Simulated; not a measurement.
Charge is removed step by step from the 7s1/2 level of Mt, starting from [Rn] 5f14 6d7 7s2. All-electron calculation, Dirac Kohn-Sham, LDA (Slater exchange, Perdew-Wang correlation), spin-unpolarised, spherical densities, point nucleus; open shells fill j = l - 1/2 first. Program: a radial shooting solver on a logarithmic mesh with Libxc functionals.

removed (e)	E - E(0) (eV)	eigenvalue (eV)	E minus straight line (eV)
0	0.000	-8.319	0.000
0.25	2.309	-10.161	-0.713
0.5	5.085	-12.054	-0.958
0.75	8.340	-13.995	-0.724
1	12.086	-15.979	0.000

Removing the whole electron costs 12.086 eV by Delta-SCF, against 8.319 eV from minus the eigenvalue at the starting occupation. Slater's transition state (half an electron removed) gives 12.054 eV. Integrating minus the eigenvalue over the occupation (Janak's theorem) gives 12.086 eV. The mean slope of the eigenvalue, de/dn, is 7.66 eV per electron.

Timing: 5 timed runs behind this took 0.22 to 0.23 s of wall time each (median 0.22 s), on one thread (processor not recorded).
